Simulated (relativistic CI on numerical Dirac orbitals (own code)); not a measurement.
**Np²¹⁺: q coefficients**

Computed by Dirac-Coulomb-Breit CI, KLI orbitals optimised for each configuration, derivatives by finite differences, unscaled Slater integrals, QED left out (own radial code, finite nucleus).

Configuration list (outside the closed core [Kr] 4d10 4f14 5s2): 5p⁶5d⁴, 5p⁶5d³5f, 5p⁵5d⁵, 5p⁶5d²5f², 5p⁶5d²6s². Levels of other configurations are missing.

With x = (α/α₀)² − 1 an excitation energy changes as ω = ω₀ + qx; K = 2q/ω₀ is the relative enhancement. Terms are leading LS components, so labels can repeat.

Lowest level 5p⁶5d⁴ ³P0.

```tsv
Level	ω₀ (cm⁻¹)	q (cm⁻¹)	K
5p⁶5d⁴ ⁵D1	70707	87610	2.48
5p⁶5d⁴ ⁵D2	96907	97140	2
5p⁶5d⁴ ³F4	97275	87360	1.8
5p⁶5d⁴ ³F3	104736	94170	1.8
5p⁶5d⁴ ⁵D0	159215	172700	2.17
5p⁶5d⁴ ⁵D2	163442	164600	2.01
5p⁶5d⁴ ³H4	166920	175200	2.1
5p⁶5d⁴ ⁵D3	169454	172800	2.04
5p⁶5d⁴ ³H5	180399	172800	1.92
5p⁶5d⁴ ³P1	184314	176800	1.92
5p⁶5d⁴ ³H6	188106	173500	1.84
5p⁶5d⁴ ³F3	194248	170700	1.76
5p⁶5d⁴ ³G4	195638	174900	1.79
5p⁶5d⁴ ³D2	196654	175100	1.78
5p⁶5d⁴ ³F2	218163	175900	1.61
5p⁶5d⁴ ³F4	227731	183900	1.62
5p⁶5d⁴ ³P2	248409	182800	1.47
5p⁶5d⁴ ⁵D4	258379	250900	1.94
5p⁶5d⁴ ³F3	258723	257500	1.99
5p⁶5d⁴ ³D1	267473	257000	1.92
5p⁶5d⁴ ³P0	269032	206500	1.54
5p⁶5d⁴ ³G5	271858	261600	1.92
5p⁶5d⁴ ¹I6	275352	260600	1.89
```

At this charge energies of transitions that change n are usually good to better than 1 %, and those within a shell (Δn = 0) to a few per cent. Terms inside the open d or f shell come out too wide with unscaled integrals, by 10 to 20 % near the neutral atom and by less at high charge.
